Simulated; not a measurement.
Gas-phase electronic energies from the program, PBE0-D4/def2-TZVP geometries. CCSD(T)/CBS adds triple-zeta CCSD(T) − MP2 to the extrapolated MP2 energy (def2 sets, frozen cores). Functionals use def2-TZVPP. HSE06 is defined as in plane-wave codes. For Br outer-core shells are correlated without core-valence functions, which leaves a few kJ/mol of doubt a bond. Scalar relativity is left out up to krypton. Each species was taken in one conformer, which may not be the lowest.

Reaction (redistribution): `NB(Cl)Br` + `CB(N)F` → `CB(N)Br` + `NB(F)Cl`

(1) Is it downhill or uphill in electronic energy at CCSD(T)/CBS, and by how much? (Best estimate.)

(2) What do these levels give: BLYP-D4, B97M-V, PBE0, HSE06, LC-ωPBE, SCS-MP2/def2-TZVPP? (Estimate.)

Largest T1 diagnostic among the species: 0.011.

## Answers

(1) The calculation gave: Downhill: ΔE = -7.0 kJ/mol.

(2) The calculation gave: BLYP-D4 -5.8, B97M-V -7.9, PBE0 -7.2, HSE06 -7.2, LC-ωPBE -6.9, SCS-MP2/def2-TZVPP -7.2 kJ/mol.

Leaving LDA and LC-ωPBE aside and taking each functional with its dispersion term where it has one, the values, not all of them listed here, spread over 2.6 kJ/mol, from r2SCAN0-D4 to BLYP-D4. In def2-TZVPP, CCSD(T) changes the Hartree–Fock value by +3.1 kJ/mol (the triples alone add +0.5 kJ/mol) and MP2 changes it by +3.7 kJ/mol.

Wall-clock times of runs on species here (6 to 9 atoms): LC-wPBE/def2-TZVPP single point, 1.7 s on 4 threads; PBE0-D4/def2-TZVP vibrational analysis (4 runs), 72 to 92 s each on 2 to 4 threads. They ran on AMD EPYC 7B13 or AMD EPYC 7R13 (where recorded). Some hosts were shared, and the program was a development build.
